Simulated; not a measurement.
Minus the highest occupied eigenvalue as an estimate of the ionisation energy, Cm60+ to Cm79+. The LB94 potential has the -1/r tail that LDA and GGA lack but no energy functional. Method: non-relativistic Kohn-Sham, LB94 model potential, spin-polarised, spherical densities, point nucleus; open shells are filled with parallel spins first (spin-orbit coupling, left out, can overturn this in heavy ions); relativity is left out, which matters for an element this heavy; computed with a radial shooting solver on a logarithmic mesh with Libxc functionals.

| species | configuration | HOMO | -e(HOMO) (eV) | <r> (bohr) | IE, NIST (eV) | kind |
|---|---|---|---|---|---|---|
| Cm60+ | [Kr] | 4p | 3988.6 | 0.303 | 4078 | theory |
| Cm61+ | [Ar] 3d10 4s2 4p5 | 4p down | 4065.2 | 0.301 | 4156 | theory |
| Cm62+ | [Ar] 3d10 4s2 4p4 | 4p down | 4142.3 | 0.300 | 4239 | theory |
| Cm63+ | [Ar] 3d10 4s2 4p3 | 4p up | 4227.3 | 0.299 | 4317 | theory |
| Cm64+ | [Ar] 3d10 4s2 4p2 | 4p up | 4305.2 | 0.298 | 4791 | theory |
| Cm65+ | [Ar] 3d10 4s2 4p1 | 4p up | 4383.5 | 0.296 | 4880 | theory |
| Cm66+ | [Ar] 3d10 4s2 | 4s | 4583.3 | 0.301 | 5110 | theory |
| Cm67+ | [Ar] 3d10 4s1 | 4s up | 4663.2 | 0.300 | 5200 | theory |
| Cm68+ | [Ar] 3d10 | 3d | 8265.3 | 0.130 | 8270 | theory |
| Cm69+ | [Ar] 3d9 | 3d down | 8441.0 | 0.129 | 8440 | theory |
| Cm70+ | [Ar] 3d8 | 3d down | 8617.7 | 0.128 | 8620 | theory |
| Cm71+ | [Ar] 3d7 | 3d down | 8795.2 | 0.127 | 8820 | theory |
| Cm72+ | [Ar] 3d6 | 3d down | 8973.5 | 0.127 | 9000 | theory |
| Cm73+ | [Ar] 3d5 | 3d up | 9191.3 | 0.126 | 9180 | theory |
| Cm74+ | [Ar] 3d4 | 3d up | 9374.6 | 0.125 | 9630 | theory |
| Cm75+ | [Ar] 3d3 | 3d up | 9558.9 | 0.125 | 9820 | theory |
| Cm76+ | [Ar] 3d2 | 3d up | 9744.0 | 0.124 | 10020 | theory |
| Cm77+ | [Ar] 3d1 | 3d up | 9929.8 | 0.123 | 10220 | theory |
| Cm78+ | [Ar] | 3p | 10437.2 | 0.144 | 10760 | theory |
| Cm79+ | [Ne] 3s2 3p5 | 3p down | 10597.0 | 0.143 | 10920 | theory |

Reference values: NIST Atomic Spectra Database (exp. = measured, semi-emp. = semi-empirical, theory = theoretical value adopted there). Relativity is left out here, which matters for elements this heavy. Open shells are spherical and high-spin; term and fine-structure splittings are not resolved. For the highly charged ions the gap to NIST does not measure LB94 alone. Relativity, which these runs lack, binds the s electron of Cm67+ more strongly by about 320 eV (Dirac minus Schroedinger energy of a one-electron ion with the same level; inner penetration adds to it), while NIST minus -e(HOMO) is 536.78 eV. Steps in the NIST column where removal passes from j = l + 1/2 to j = l - 1/2 have no counterpart in these runs.

Run times: 20 timed runs behind this took 0.11 to 0.18 s of wall time each (median 0.15 s), on one thread (processor not recorded).
